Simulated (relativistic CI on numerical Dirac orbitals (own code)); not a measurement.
Line list: Electric-dipole lines, Lv CXII

Calculated at this level of theory: Dirac-Coulomb-Breit CI, KLI orbitals optimised for each configuration, model QED (radiative potential, 1s self-energy scaled to tabulated hydrogen-like ionisation energies up to Z = 110 and extrapolated), unscaled Slater integrals (own radial code, finite nucleus).

CI space (outside the closed core 1s2): 2s²2p, 2s2p², 2p³, 2s²3s, 2s²3p, 2s²3d, 2p²3s, 2s2p3s, 2p²3p, 2s²4s, 2p²3d, 2s²4p, 2s2p3p, 2s²4d, 2s²4f, 2s2p3d. Levels of other configurations are missing.

```tsv
λ vac (Å)	Lower	Upper	A (s⁻¹)	E lower (10³ cm⁻¹)	E upper (10³ cm⁻¹)
0.3179	2s²2p ²P°1/2 [1]	2s²3d ²D3/2 [26]	1.17e+16	0	314537
0.3195	2s2p² ⁴P1/2 [2]	2s2p3d ⁴D°1/2 [34]	1.49e+16	3792	316777
0.3196	2s2p² ⁴P1/2 [2]	2s2p3d ²P°3/2 [33]	1.31e+16	3792	316709
0.3535	2s²2p ²P°3/2 [3]	2s2p3p ²D5/2 [53]	4.78e+15	113271	396184
0.3544	2s²2p ²P°1/2 [1]	2s2p3p ⁴D3/2 [20]	4.95e+15	0	282163
0.3626	2s²2p ²P°3/2 [3]	2s²4d ²D5/2 [48]	3.33e+15	113271	389080
0.4812	2s²2p ²P°3/2 [3]	2s²3d ²D5/2 [37]	1.01e+16	113271	321083
0.4818	2s2p² ⁴P3/2 [4]	2s2p3d ⁴P°5/2 [38]	9.03e+15	115316	322870
0.4818	2s2p² ²D5/2 [5]	2s2p3d ²F°7/2 [39]	1.01e+16	115550	323095
0.4845	2p³ ²P°3/2 [8]	2p²3d ²D5/2 [42]	1.00e+16	120679	327091
0.4846	2s2p² ²P1/2 [7]	2s2p3d ²P°3/2 [41]	7.58e+15	116962	323306
0.4846	2s2p² ²D3/2 [6]	2s2p3d ²F°5/2 [40]	8.01e+15	116900	323244
0.6028	2s2p² ²D5/2 [5]	2s2p3s ⁴P°3/2 [18]	2.13e+15	115550	281431
0.8496	2s2p² ⁴P3/2 [4]	2p³ ⁴S°3/2 [12]	1.45e+15	115316	233013
0.8508	2s²2p ²P°3/2 [3]	2s2p² ²P3/2 [11]	2.96e+15	113271	230807
0.8509	2s2p² ²D5/2 [5]	2p³ ²D°5/2 [13]	1.40e+15	115550	233072
0.8550	2s²2p ²P°1/2 [1]	2s2p² ²P1/2 [7]	2.01e+15	0	116962
0.8554	2s²2p ²P°1/2 [1]	2s2p² ²D3/2 [6]	1.96e+15	0	116900
0.8555	2s2p² ⁴P1/2 [2]	2p³ ²P°3/2 [8]	1.45e+15	3792	120679
0.8563	2s2p² ²P3/2 [11]	2p³ ²P°3/2 [43]	2.98e+15	230807	347588
0.8608	2s2p² ²D3/2 [6]	2p³ ²D°5/2 [13]	1.49e+15	116900	233072
0.8617	2s2p² ²P1/2 [7]	2p³ ⁴S°3/2 [12]	1.21e+15	116962	233013
1.3296	2s²3p ²P°3/2 [25]	2s²4d ²D5/2 [48]	1.05e+15	313869	389080
1.3396	2s²3d ²D3/2 [26]	2s²4f ²F°5/2 [49]	2.12e+15	314537	389188
1.4415	2s²3d ²D5/2 [37]	2s²4f ²F°7/2 [50]	2.10e+15	321083	390457
2.8940	2s²3s ²S1/2 [15]	2s²3p ²P°3/2 [25]	2.42e+14	279315	313869
2.8948	2s2p3s ⁴P°3/2 [18]	2s2p3p ²D5/2 [28]	2.42e+14	281431	315975
2.8966	2s2p3s ⁴P°1/2 [17]	2s2p3p ⁴P3/2 [27]	2.09e+14	281236	315759
2.9079	2s2p3p ⁴D3/2 [20]	2s2p3d ²F°5/2 [32]	1.76e+14	282163	316552
2.9188	2p²3s ⁴P1/2 [23]	2p²3p ²P°3/2 [35]	2.30e+14	285774	320035
```

Terms are leading LS components. Brackets give the number of a level in order of energy, since labels repeat. The list gives strong lines, with weight on those to low levels, without lines whose two gauges differ by over a factor of 2.5, among the lowest 66 of 132 levels, so that lines to higher ones, which can be the strongest, are missing. Levels whose partners in the same complex of configurations lie outside the list can be far off, and so can their lines. Rates are taken at the computed energies, electric ones in the length gauge.

At this charge energies of transitions that change n are usually good to better than 1 %, and those within a shell (Δn = 0) to a few per cent.

From the table, what is the radiative lifetime of 2s²4d ²D5/2?

The listed rates from this level add up to about 4.37e+15 s⁻¹, 98 % of its decay; with all channels τ = 2.23e-16 s.

LS names give the leading component of a level, which can be under half, so a name can repeat, a term be missing and a line seem to break the LS rules.

Time and hardware: the calculation behind this needed 0.42 s of wall time on one thread (processor not recorded).
